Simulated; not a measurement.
Molecule: HTe, net charge 1, triplet state. SMILES: [TeH+]
Geometry: optimised at B3LYP-D3(BJ)/def2-TZVP.

Wanted: vertical ionisation energy (to the doublet state of charge +2; each state is the SCF solution reached for its spin), in eV. Frozen core in correlated methods unless marked; unrestricted references for open shells; no spin-orbit coupling. The frozen core is the preceding noble-gas configuration, with the filled d and f shells of earlier blocks. In def2 rows, elements after Kr have scalar-relativistic effective core potentials. CBS(X,Y): correlation extrapolated as X^-3; Hartree-Fock from the larger set.

| level | program | vertical ionisation energy (eV) |
|---|---|---|
| SVWN5/def2-TZVPD | unnamed code | 18.46 |
| PBE/def2-TZVPD | unnamed code | ? |
| r2SCAN/def2-TZVPD | unnamed code | 18.57 |
| BHLYP/def2-TZVPD | unnamed code | 18.28 |
| wB97M-V/def2-TZVPD | unnamed code | ? |
| CCSD/def2-SVPD | unnamed code | 18.12 |
| CCSD/def2-TZVPPD | unnamed code | 18.24 |
| CCSD/CBS(def2-TZVPPD,def2-QZVPPD) | unnamed code | ? |
| CCSD(T)/def2-SVPD | unnamed code | 18.13 |
| CCSD(T)/CBS(def2-TZVPPD,def2-QZVPPD) | unnamed code | 18.36 |

Question: Complete the blanks.

Answer: 
- PBE/def2-TZVPD, vertical ionisation energy (eV): 18.30
- wB97M-V/def2-TZVPD, vertical ionisation energy (eV): 18.26
- CCSD/CBS(def2-TZVPPD,def2-QZVPPD), vertical ionisation energy (eV): 18.32
